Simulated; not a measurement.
Reactions of GeH₂S (`[SH][GeH]`).

Calculated with an electronic-structure code (gas phase, PBE0-D4/def2-TZVP geometries, no zero-point term in ΔE). CCSD(T)/CBS adds triple-zeta CCSD(T) − MP2 to the extrapolated MP2 energy (def2 sets, frozen cores). This one scheme is used for every species. Functionals use def2-TZVPP. For Br, Ge outer-core shells are correlated without core-valence functions, which leaves a few kJ/mol of doubt a bond. Scalar relativity is left out up to krypton. One conformer a species, not always the lowest.

| reaction | PBE-D4 (kcal/mol) | HF/CBS(def2) (kcal/mol) | ωB97M-V (kcal/mol) | ωB97X-V (kcal/mol) | CCSD(T)/CBS(def2) (kcal/mol) |
| --- | --- | --- | --- | --- | --- |
| `[SH][GeH]` + `FC[SiH]([SiH3])[SiH3]` → `[F][Ge][SH]` + `C[SiH]([SiH3])[SiH3]` | -54.4 | -53.4 | -55.2 | -54.6 | -55.8 |
| `[SH][GeH]` + HCl → `[Cl][GeH]` + H₂S | -1.6 | -6.4 | -3.7 | -3.9 | -2.5 |
| `[SH][GeH]` + H₂O → `[OH][GeH]` + H₂S | 7.7 | 4.5 | 5.4 | 4.4 | 6.8 |
| `[SH][GeH]` + `[SiH3]N[SiH3]` → `[SiH3][N]([SiH3])[GeH]` + H₂S | 7.9 | 9.2 | 6.6 | 6.4 | 5.2 |
| `[SH][GeH]` + `CO[SiH](Br)O[SiH3]` → `[SH][Ge][Br]` + `CO[SiH2]O[SiH3]` | -8.3 | -6.3 | -6.1 | -6.1 | -6.1 |
| `[SH][GeH]` + HBr → `[GeH][Br]` + H₂S | -4.5 | -8.9 | -6.0 | -6.1 | -5.3 |

Largest T1 diagnostic: 0.016, for `[OH][GeH]`.

Wall times of runs on species here (2 to 14 atoms): PBE-D4/def2-TZVPP single point (16 runs), 0.2 to 8 s each on 2 to 4 threads, plus one NVIDIA H100 GPU for 2 of the runs; PBE0-D4/def2-TZVP vibrational analysis (14 runs), 0.8 s to 3.7 min each on 2 to 4 threads. They ran on various AMD EPYC and Arm Neoverse processors (where recorded). Some hosts and some GPUs were shared with other jobs. The program was a development build.
